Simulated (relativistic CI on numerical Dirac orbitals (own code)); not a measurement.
Inner-shell lines of Se⁺

These numbers are calculated, not measured: Dirac-Coulomb-Breit CI, KLI orbitals optimised for each configuration, model QED, unscaled Slater integrals (own radial code, finite nucleus).

Configurations in the expansion (outside the closed core [Ar]): 3d10 4s2 4p3, 3d9 4s2 4p4, 3d9 4s2 4p3 4f, 3d9 4s2 4p3 5p, 3d9 4s 4p5, 3d10 4s 4p4. Levels of other configurations are missing.

The table holds the strongest lines. The upper levels have an inner-shell vacancy. Auger decay, open to those above the ionisation limit, is not computed, and radiative decays to configurations outside the model are missing too. Absolute energies can be off by a few tenths of a per cent, and with unscaled integrals term splittings come out 10 to 25 % too wide, so close lines can change order. LS names give the leading component, which can be well under half, for lower levels too. Brackets number the levels in order of energy.

| λ (Å) | Upper | Lower | A (s⁻¹) | gA (s⁻¹) |
| --- | --- | --- | --- | --- |
| 250.811 | 3d9 4s2 4p4 2P_3/2 [16] | 3d10 4s2 4p3 2P°_3/2 [5] | 1.73e+09 | 6.91e+09 |
| 246.734 | 3d9 4s2 4p4 4P_3/2 [23] | 3d10 4s2 4p3 2P°_3/2 [5] | 9.75e+08 | 3.90e+09 |
| 242.87 | 3d9 4s2 4p4 2D_5/2 [29] | 3d10 4s2 4p3 2P°_3/2 [5] | 8.85e+08 | 5.31e+09 |
| 241.081 | 3d9 4s2 4p4 2D_5/2 [32] | 3d10 4s2 4p3 2P°_3/2 [5] | 1.71e+09 | 1.03e+10 |
| 240.675 | 3d9 4s2 4p4 4F_5/2 [20] | 3d10 4s2 4p3 2D°_3/2 [2] | 1.09e+09 | 6.55e+09 |
| 239.088 | 3d9 4s2 4p4 2D_3/2 [34] | 3d10 4s2 4p3 2P°_1/2 [4] | 9.49e+09 | 3.80e+10 |
| 238.29 | 3d9 4s2 4p4 2F_5/2 [35] | 3d10 4s2 4p3 2P°_3/2 [5] | 6.45e+09 | 3.87e+10 |
| 237.556 | 3d9 4s2 4p4 2F_5/2 [26] | 3d10 4s2 4p3 2D°_3/2 [2] | 1.52e+09 | 9.10e+09 |
| 236.149 | 3d9 4s2 4p4 2P_1/2 [37] | 3d10 4s2 4p3 2P°_1/2 [4] | 6.91e+09 | 1.38e+10 |
| 235.797 | 3d9 4s2 4p4 2D_5/2 [29] | 3d10 4s2 4p3 2D°_5/2 [3] | 2.60e+09 | 1.56e+10 |
| 235.754 | 3d9 4s2 4p4 2P_3/2 [38] | 3d10 4s2 4p3 2P°_3/2 [5] | 6.96e+09 | 2.78e+10 |
| 235.517 | 3d9 4s2 4p4 2D_5/2 [29] | 3d10 4s2 4p3 2D°_3/2 [2] | 5.45e+09 | 3.27e+10 |
| 234.805 | 3d9 4s2 4p4 2F_7/2 [30] | 3d10 4s2 4p3 2D°_5/2 [3] | 1.26e+10 | 1.01e+11 |
| 234.351 | 3d9 4s2 4p4 2D_3/2 [31] | 3d10 4s2 4p3 2D°_3/2 [2] | 7.33e+09 | 2.93e+10 |
| 234.11 | 3d9 4s2 4p4 2D_5/2 [32] | 3d10 4s2 4p3 2D°_5/2 [3] | 4.64e+09 | 2.79e+10 |
| 233.834 | 3d9 4s2 4p4 2D_5/2 [32] | 3d10 4s2 4p3 2D°_3/2 [2] | 1.45e+09 | 8.69e+09 |
| 233.405 | 3d9 4s2 4p4 2P_3/2 [16] | 3d10 4s2 4p3 4S°_3/2 [1] | 5.29e+09 | 2.12e+10 |
| 232.897 | 3d9 4s 4p5 2F°_7/2 [111] | 3d10 4s 4p4 2D_5/2 [10] | 6.93e+09 | 5.55e+10 |
| 232.875 | 3d9 4s2 4p4 2S_1/2 [39] | 3d10 4s2 4p3 2P°_3/2 [5] | 7.08e+09 | 1.42e+10 |
| 232.783 | 3d9 4s2 4p4 4P_5/2 [18] | 3d10 4s2 4p3 4S°_3/2 [1] | 1.08e+10 | 6.46e+10 |
| 231.207 | 3d9 4s2 4p4 2F_5/2 [35] | 3d10 4s2 4p3 2D°_3/2 [2] | 2.90e+09 | 1.74e+10 |
| 230.233 | 3d9 4s2 4p4 4P_1/2 [21] | 3d10 4s2 4p3 4S°_3/2 [1] | 1.00e+10 | 2.00e+10 |
| 229.87 | 3d9 4s2 4p4 4P_3/2 [23] | 3d10 4s2 4p3 4S°_3/2 [1] | 5.19e+09 | 2.08e+10 |
| 229.597 | 3d9 4s2 4p4 2P_1/2 [37] | 3d10 4s2 4p3 2D°_3/2 [2] | 2.67e+09 | 5.33e+09 |
| 229.519 | 3d9 4s2 4p4 2D_5/2 [40] | 3d10 4s2 4p3 2P°_3/2 [5] | 3.40e+09 | 2.04e+10 |
| 229.084 | 3d9 4s2 4p4 2P_3/2 [38] | 3d10 4s2 4p3 2D°_5/2 [3] | 4.60e+09 | 1.84e+10 |
| 225.902 | 3d9 4s2 4p4 2D_3/2 [41] | 3d10 4s2 4p3 2P°_1/2 [4] | 2.00e+09 | 7.98e+09 |
| 222.567 | 3d9 4s 4p5 4D°_7/2 [61] | 3d10 4s 4p4 4P_5/2 [6] | 9.85e+09 | 7.88e+10 |
| 221.95 | 3d9 4s 4p5 4D°_5/2 [64] | 3d10 4s 4p4 4P_5/2 [6] | 2.99e+09 | 1.79e+10 |
| 217.798 | 3d9 4s 4p5 4P°_3/2 [93] | 3d10 4s 4p4 4P_5/2 [6] | 2.50e+09 | 1.00e+10 |
| 217.745 | 3d9 4s 4p5 4P°_5/2 [94] | 3d10 4s 4p4 4P_5/2 [6] | 4.16e+09 | 2.50e+10 |
| 186.622 | 3d9 4s2 4p3 5p 4P_5/2 [52] | 3d10 4s2 4p3 4S°_3/2 [1] | 7.68e+08 | 4.61e+09 |
| 185.294 | 3d9 4s2 4p3 5p 4F_7/2 [142] | 3d10 4s2 4p3 2D°_5/2 [3] | 5.85e+08 | 4.68e+09 |
| 184.131 | 3d9 4s2 4p3 5p 4P_5/2 [77] | 3d10 4s2 4p3 4S°_3/2 [1] | 7.05e+08 | 4.23e+09 |
| 183.108 | 3d9 4s2 4p3 5p 2F_7/2 [208] | 3d10 4s2 4p3 2D°_5/2 [3] | 6.63e+08 | 5.30e+09 |

Timing: the run behind this needed 1.3 s of wall time on one thread (processor not recorded).
